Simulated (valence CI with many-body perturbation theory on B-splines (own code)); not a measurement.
## E1 line list for Mc⁵⁰⁺

Computed by configuration interaction combined with many-body perturbation theory (CI+MBPT): five valence electrons over a frozen Dirac-Fock core [Kr] 4d10 4f14, a basis of 11 s, 11 p, 10 d, 8 f, 5 g, 2 h functions for each j, with the one-electron correlation potential Σ1 (screened to all orders), the two-electron term Σ2, the three-electron term Σ3, Breit, model QED; selected single and double excitations, second order for the rest, scaled by the run's own slope (own B-spline code, finite nucleus).

No measured spectrum was set against this ion. As an estimate, large intervals hold to a few tenths of a per cent, small ones and those within an open d or f shell to about a per cent. The list stops below the first excitations out of the core. The start configuration was taken from a lighter ion of the sequence.

Lines 1 to 7 of 7 in falling wavelength, among levels below 400.17 eV, chosen from the strongest by gf and those to the six lowest levels. Wavelengths and rates use the calculated energies. Electric multipoles are in the length gauge, E1 and E2 with the static RPA response of the core. Weak lines are less certain than strong ones. Lines between different terms over intervals too small for the method are left out, as are lines whose strength nearly cancels.

Levels are named by their leading jj configuration (3d3/2^4 stands for four electrons in 3d with j = 3/2), which in mixed levels can hold well under half, so a name can repeat and another be missing.

```tsv
λ vac (nm)	Upper	Lower	A (s⁻¹)	log gf	Branch %
15.83	(5s^2 5p1/2 5p3/2^2) J=3/2	(5s^2 5p1/2^2 5d5/2) J=5/2	9.00e+05	-4.87	0.3
14.99	(5s^2 5p1/2 5p3/2^2) J=5/2	(5s^2 5p1/2^2 5d5/2) J=5/2	3.76e+06	-4.12	2.1
9.021	(5s^2 5p1/2 5p3/2^2) J=3/2	(5s^2 5p1/2^2 5d3/2) J=3/2	1.14e+05	-6.26	0.0
8.742	(5s^2 5p1/2 5p3/2^2) J=5/2	(5s^2 5p1/2^2 5d3/2) J=3/2	9.99e+05	-5.16	0.6
8.359	(5s^2 5p1/2 5p3/2^2) J=1/2	(5s^2 5p1/2^2 5d3/2) J=3/2	1.65e+07	-4.46	6.5
6.887	(5s^2 5p1/2^2 5d3/2) J=3/2	(5s^2 5p1/2^2 5p3/2) J=3/2	6.63e+10	-0.72	100.0
5.185	(5s^2 5p1/2^2 5d5/2) J=5/2	(5s^2 5p1/2^2 5p3/2) J=3/2	1.00e+12	0.38	100.0
```

Time and hardware: the run behind this took 61 s of wall time on one thread of AMD EPYC 9R45 (Zen 5). The host was shared, so the time is rough.
